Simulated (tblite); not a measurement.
C$_{6}$H$_{5}$O, charge -1, singlet, at a GFN2-xTB geometry (a state made from the parent by changing its charge); tblite with GFN1-xTB with ALPB(water).

tblite was given this input:
```
$ tblite run mol.xyz --method gfn1 --charge -1 --spin 0 --alpb water --json tblite.json --no-restart

# file mol.xyz
12

O      2.18772998     0.77056568     0.14399269
C      1.00035485     0.35234655     0.06584167
C     -0.04515596     1.09306027    -0.57422134
C     -1.33445772     0.62980775    -0.65437662
C     -1.69626729    -0.59746192    -0.11164545
C     -0.71393632    -1.35129632     0.51955478
C      0.58051804    -0.90449420     0.60945797
H      0.21270579     2.05532444    -1.00614464
H     -2.09237270     1.23364712    -1.15282369
H     -2.71799632    -0.95733692    -0.17889393
H     -0.98055295    -2.31599781     0.95056891
H      1.33004280    -1.51193511     1.10768575
```

It wrote (shortened):

```
xTB calculator
 | screened Coulomb repulsion
 | Coulomb electrostatics
 |  * isotropic Klopman-Ohno-Mataga-Nishimoto electrostatics
 |  * onsite third-order electrostatics
 | DFT-D3(BJ) dispersion correction
 | Interactions (3)
 | [1] alpb/gbsa reaction field model
 | [2] cds contribution to solvation
 | [3] empirical free energy shift and standard state/solvent correction

halogen bonding energy    0.0000000000000E+00 Eh
repulsion energy          2.9449597339857E-01 Eh
dispersion energy        -4.9290835162080E-03 Eh
interaction energy        2.2485914895587E-03 Eh
number of electrons       3.6000000000000E+01 e
integral cutoff           1.9731147476801E+01 bohr

------------------------------------------------------------
  cycle        total energy    energy error   density error
------------------------------------------------------------
      1     -20.23382378817  -2.0525639E+01   7.4364663E-01
      2     -20.36676482732  -1.3294104E-01   4.3358624E-01
      3     -20.35857427680   8.1905505E-03   1.0864037E-01
      4     -20.36013961345  -1.5653366E-03   8.7676081E-02
      5     -20.37835135195  -1.8211739E-02   4.2886023E-03
      6     -20.37835098996   3.6198440E-07   3.5497861E-03
      7     -20.37838634444  -3.5354476E-05   4.5177864E-04
      8     -20.37838574207   6.0237266E-07   5.9468472E-04
      9     -20.37838631518  -5.7311323E-07   1.7588673E-04
     10     -20.37838637740  -6.2215641E-08   9.4611162E-07
------------------------------------------------------------

electronic energy        -2.0670201858768E+01 Eh
total energy             -2.0378386377396E+01 Eh

Post processing:
 | Mayer-Wiberg bond orders

[Info] JSON dump of results written to 'tblite.json'
```
